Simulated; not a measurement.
Results of a calculation; reference values are marked as such.
All-electron atom: Pm3+ in [Xe] 4f4.

Code: a radial shooting solver on a logarithmic mesh with Libxc functionals. Model: scalar-relativistic Kohn-Sham, SCAN, spin-polarised, spherical densities, finite nucleus; open shells are filled with parallel spins first (spin-orbit coupling, left out, can overturn this in heavy ions); meta-GGA in the generalised Kohn-Sham scheme; Fermi nuclear charge, rms radius 4.962 fm.

Energy parts (Ry):
total: -20040.6120
kinetic: 21374.7165
electron-nucleus: -48596.2095
Hartree: 7638.7593
exchange-correlation: -457.8783

Orbitals (lengths in bohr, moments of r in powers of bohr; <r^-3> diverges for s and p1/2; r(90%) holds 90 % of the orbital's charge):
orbital  occ.  eigenvalue (Ry)  <r^-3>      <r^4>      <r^2>  r(90%)
1s up       1        -3316.115       -  1.419e-06  0.0007319  0.0419
1s down     1        -3316.115       -  1.419e-06  0.0007319  0.0419
2s up       1        -542.6017       -  0.0002295    0.01155   0.153
2s down     1        -542.5985       -  0.0002295    0.01155   0.153
2p up       3        -484.4950    9579  0.0001699   0.009263   0.142
2p down     3        -484.4929    9580  0.0001699   0.009263   0.142
3s up       1        -120.8490       -   0.009045    0.07733   0.382
3s down     1        -120.7321       -   0.009017    0.07721   0.381
3p up       3        -102.4665    1969   0.009490    0.07753   0.387
3p down     3        -102.3462    1973   0.009455    0.07739   0.387
3d up       5        -77.29747   267.0   0.007755    0.06580   0.369
3d down     5        -77.19938   267.6   0.007713    0.06564   0.368
4s up       1        -26.23055       -     0.2266     0.3952   0.849
4s down     1        -25.93592       -     0.2270     0.3953   0.849
4p up       3        -20.15652   429.8     0.2966     0.4458   0.910
4p down     3        -19.85650   429.1     0.2977     0.4461   0.910
4d up       5        -11.56249   48.74     0.4805     0.5441    1.03
4d down     5        -11.24956   48.62     0.4875     0.5461    1.03
4f up       4         -2.41185   6.203      2.935      1.095    1.57
5s up       1         -5.22542       -      7.013      2.196    2.00
5s down     1         -5.09471       -      7.529      2.271    2.04
5p up       3         -3.68844   64.60      12.39      2.883    2.32
5p down     3         -3.58799   61.15      13.19      2.975    2.35

The highest occupied level is 4f up at -32.815 eV. The density falls to 0.001 e/bohr^3 at r = 3.33 bohr.

Empty levels of this run are not shown, since the potential may be unsettled where no density lies.

Cost: the run behind this took 0.33 s of wall time on one thread (processor not recorded).
